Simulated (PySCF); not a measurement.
Spectra and structures to be paired. Computed, not measured: TDDFT CAM-B3LYP/def2-SVPD, vertical, gas phase, core orbitals frozen in the response (PySCF 2.14.0, density-fitted response routines). Geometries: PBE0-D3(BJ)/def2-SVP; one conformer of each isolated species. Triplets are in the Tamm–Dancoff approximation. Relativistic effects are left out although some hold elements past zinc.

A. `FC1=CC[C@@H]1C(F)=C(F)F`
B. `CC1(C)CCC1`
C. `N[CH2][GeH3]`
D. `CC/C=C/CC`
E. `CC1=CC=CC=C1N(C)C`

Lowest singlet levels (six at most, fewer where fewer were computed) with oscillator strengths:

1. 6.49 eV (f 0.008); 7.02 eV (f 0.142); 7.12 eV (f 0.098); 7.24 eV (f 0.009); 7.35 eV (f 0.081); 7.40 eV (f 0.037)
2. 7.06 eV (f 0.481); 7.06 eV (f 0.049); 7.20 eV (f 0.026); 7.61 eV (f 0.015); 7.98 eV (f 0.024); 8.15 eV (f 0.002); T1 4.32 eV
3. 8.16 eV (f 0.006); 8.16 eV (f 0.094); 8.59 eV (f 0.040); 8.72 eV (f 0.003); 8.75 eV (f 0.079); 8.94 eV (f 0.017); T1 7.99 eV
4. 4.95 eV (f 0.027); 5.30 eV (f 0.144); 5.81 eV (f 0.013); 6.19 eV (f 0.102); 6.38 eV (f 0.262); 6.50 eV (f 0.010); T1 3.86 eV
5. 6.12 eV (f 0.005); 7.10 eV (f 0.004); 7.38 eV (f 0.097); 7.78 eV (f 0.032); 7.91 eV (f 0.001); 8.04 eV (f 0.005); T1 5.84 eV

**Question.** Match each spectrum to its molecule.

**Answer.** 1 = A, 2 = D, 3 = B, 4 = E, 5 = C.
- A: S1 at 6.49 eV, HOMO→LUMO (78%); Löwdin shares by element: HOMO carbon 45% or more, fluorine 16% or more (atoms not listed hold the other 39%); LUMO carbon 52% or more (atoms not listed hold the other 48%); HOMO -8.75 and LUMO 0.92 eV.
- B: S1 at 8.16 eV, HOMO-1→LUMO (91%); Löwdin shares by element: HOMO (one of a set within 0.03 eV) carbon 64% or more, hydrogen 6% or more (atoms not listed hold the other 31%); LUMO carbon 41% or more (atoms not listed hold the other 59%); HOMO -9.64 and LUMO 1.33 eV; point group Cs.
- C: S1 at 6.12 eV, HOMO→LUMO (67%), HOMO→LUMO+1 (22%), HOMO→LUMO+2 (9%); Löwdin shares by element: HOMO nitrogen 56%, carbon 17%, hydrogen 7% or more, germanium 6%; LUMO germanium 43%, hydrogen 13% or more, carbon 13% (atoms not listed hold the other 31%); HOMO -8.38 and LUMO 1.03 eV.
- D: S1 at 7.06 eV, HOMO→LUMO (83%); Löwdin shares by element: HOMO carbon 80% or more (atoms not listed hold the other 20%); LUMO carbon 52% or more (atoms not listed hold the other 48%); HOMO -8.28 and LUMO 1.41 eV; point group C2.
- E: S1 at 4.95 eV, HOMO→LUMO (77%), HOMO-1→LUMO+1 (13%); Löwdin shares by element: HOMO nitrogen 34%, carbon 30% or more (atoms not listed hold the other 36%); LUMO carbon 66% or more (atoms not listed hold the other 34%); HOMO -7.09 and LUMO 0.97 eV.

Cost: 5 timed runs behind this (TDDFT CAM-B3LYP/def2-SVPD; inputs of 10 to 23 atoms) needed 24 s to 5.9 min of wall time each (median 2.7 min), on one thread of Arm Neoverse V2 (where recorded). Some hosts were shared with other jobs, which can slow a run.
